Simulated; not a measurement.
The dubnium ion Db+, 104 electrons, occupied as [Rn] 5f14 6d1 7s1 7p2 (not the ground configuration). Method: scalar-relativistic Kohn-Sham, PBE, spin-unpolarised, spherical densities, finite nucleus; Fermi nuclear charge, rms radius 5.96 fm (estimated from 0.836 A^(1/3) + 0.57 fm); computed with a radial shooting solver on a logarithmic mesh with Libxc functionals.

X-ray form factor f0, the Fourier transform of the density (f0(0) = 104):

sin(theta)/lambda (1/angstrom),f0 (electrons)
0.05,102.493
0.1,98.849
0.15,94.445
0.2,89.879
0.25,85.240
0.3,80.590
0.4,71.743
0.5,64.092
0.6,57.765
0.8,48.197
1,41.334
1.25,34.985
1.5,29.993
2,22.148

Run time: the run behind this took 0.2 s of wall time on one thread (processor not recorded).
